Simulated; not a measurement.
Consider the ligand exchange at the Si–N bond: `BN([SiH2][SiH3])[SiH2]Cl` + `O=CO` → `O=CO[SiH2][SiH3]` + `BN[SiH2]Cl`.

Gas-phase electronic energies from the program, PBE0-D4/def2-TZVP geometries. CCSD(T)/CBS is the MP2 limit (def2-TZVPP, def2-QZVPP) plus CCSD(T) − MP2 in def2-TZVPP, frozen cores. This one scheme is used for every species. Functionals use def2-TZVPP. Each species was taken in one conformer, which may not be the lowest.

```
        level  ΔE (eV)
      ωB97X-V    -0.41
MP2/CBS(def2)    -0.37
```

**Question.** What does CCSD(T)/CBS give? (Estimate.)

**Answer.** The program gave: -0.39 eV. The listed levels differ from it by -0.02, 0.02 eV.

Largest T1 diagnostic among the species: 0.016.

In def2-TZVPP, CCSD(T) changes the Hartree–Fock value by +0.17 eV (the triples alone add +0.02 eV) and MP2 changes it by +0.19 eV. The D4 term adds +0.12 eV with B3LYP and +0.07 eV with PBE0; it sums over pairs of atoms, weighted by their polarisabilities, and B3LYP, whose exchange is more repulsive, gets the larger term.

B3LYP here is the variant with VWN-RPA as its local correlation; programs differ in this.

CCSD(T)/CBS has its own doubt, a few kJ/mol and more with outer-core shells, so smaller differences from it don't rank the levels.

Wall-clock times of runs on species here (5 to 15 atoms): PBE0-D4/def2-TZVPP single point (4 runs), 1.6 to 6.5 s each on 2 to 4 threads, plus one NVIDIA H100 GPU for one of the runs; CCSD(T)/def2-QZVPP single point, 8 min on 2 threads. They ran on various AMD EPYC and Arm Neoverse processors (where recorded). Some hosts and some GPUs were shared with other jobs. The program was a development build.
